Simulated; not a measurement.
The radon ion Rn2+, configuration [Hg] 6p4. Calculated with a radial shooting solver on a logarithmic mesh with Libxc functionals: scalar-relativistic Kohn-Sham, PBE, spin-unpolarised, spherical densities, point nucleus.

Normalised radial functions P(r) = r R(r), r in bohr:

r	6s
0.001068	0.0494
0.001436	0.0597
0.00193	0.0713
0.002616	0.0836
0.003517	0.0949
0.004767	0.1033
0.006409	0.1049
0.008616	0.0951
0.01168	0.0676
0.0157	0.0198
0.02111	-0.0465
0.02861	-0.1185
0.03846	-0.1594
0.05171	-0.1286
0.07008	-0.0006
0.09422	0.1634
0.1277	0.2211
0.1717	0.0479
0.2308	-0.2383
0.3128	-0.2861
0.4206	0.0703
0.5655	0.4483
0.7664	0.3129
1.03	-0.2978
1.385	-0.8119
1.877	-0.8366
2.524	-0.5083
3.421	-0.1803
4.599	-0.0367
6.184	-0.0035

6s: eigenvalue -40.534 eV, 5 radial nodes at r = 0.0173, 0.0702, 0.180, 0.402, 0.903 bohr, <r> = 1.81 bohr, 90 % of the charge inside 2.58 bohr.

Time and hardware: the calculation behind this took 0.17 s of wall time on one thread (processor not recorded).
